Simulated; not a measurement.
Reactions of CH₄BrGaO (`O[CH2][GaH][Br]`).

Isolated molecules relaxed with PBE0-D4/def2-TZVP; ΔE leaves out vibrations. CBS: MP2 limit from def2 TZ/QZ plus the TZ coupled-cluster correction, frozen cores. This one scheme is used for every species, atoms too. For atomizations the MP2-based limit and the directly extrapolated one differ by several kJ/mol either way, and by 10 to 25 for some Ge, Se and Sn compounds, so smaller differences from it don't rank the levels. Functionals use def2-TZVPP. Open shells (•) are unrestricted, without spin–orbit coupling. Spin–orbit coupling would lower the free atoms: a little for C, O; clearly for Br, Ga. Bonds to Br, Ga, Ge are less sure, by a few kJ/mol each and by 10 to 20 or more in all where they break to atoms, as the def2 sets lack core-valence functions. Scalar relativity is left out up to krypton. Each species was taken in one conformer, which may not be the lowest. Close contacts that the SMILES don't draw, and that count in the energies: B···O 1.69 Å in `OCBBCl`.

```
                                                         reaction  CCSD(T)/CBS(def2) (eV)
          `O[CH2][GaH][Br]` → `[CH2]` (triplet) + `[OH][GaH][Br]`                       ?
       `O[CH2][GaH][Br]` + `BrCBr` → `O[CH2][GaH2]` + `BrC(Br)Br`                    2.44
                    `O[CH2][GaH][Br]` + H₂ → `[GaH2][Br]` + CH₃OH                   -0.35
             `O[CH2][GaH][Br]` + `BBCl` → `[GaH2][Br]` + `OCBBCl`                   -0.17
       `O[CH2][GaH][Br]` + `O[SiH3]` → `O[SiH2][GaH][Br]` + CH₃OH                       ?
                              `O[CH2][GaH][Br]` → `C[O][GaH][Br]`                   -0.86
                   `O[CH2][GaH][Br]` → Br• + C• + Ga• + 4 H• + O•                   26.50
`O[CH2][GaH][Br]` + `[NH2][GeH3]` → `OC[NH][GeH3]` + `[GaH2][Br]`                       ?
                `O[CH2][GaH][Br]` + H₂O → `O[CH2][GaH][OH]` + HBr                    0.84
         `O[CH2][GaH][Br]` + `OBCO` → `O[CH2][GaH][OH]` + `OBCBr`                    0.34
```

(1) Fill in the missing values. (An estimate is asked.)

Largest T1 diagnostic: 0.014, for `O[CH2][GaH][OH]`.

Answers

(1) The program gave: `O[CH2][GaH][Br]` → `[CH2]` (triplet) + `[OH][GaH][Br]`: +3.04 eV; `O[CH2][GaH][Br]` + `O[SiH3]` → `O[SiH2][GaH][Br]` + CH₃OH: -0.32 eV; `O[CH2][GaH][Br]` + `[NH2][GeH3]` → `OC[NH][GeH3]` + `[GaH2][Br]`: +0.26 eV.

Wall times of runs on species here (2 to 11 atoms): PBE0-D4/def2-TZVPP single point (21 runs), 0.05 to 4.9 s each; PBE0-D4/def2-TZVP relaxation (21 runs), 0.15 to 85 s each; CCSD(T)/def2-TZVPP single point (21 runs), 0.1 s to 3.1 min each; PBE0-D4/def2-TZVP vibrational analysis (19 runs), 0.15 s to 2.1 min each. They ran on 2 to 4 threads of various AMD EPYC, Arm Neoverse and Intel Xeon processors (where recorded). Some hosts were shared, so the times are rough. The program was a development build.
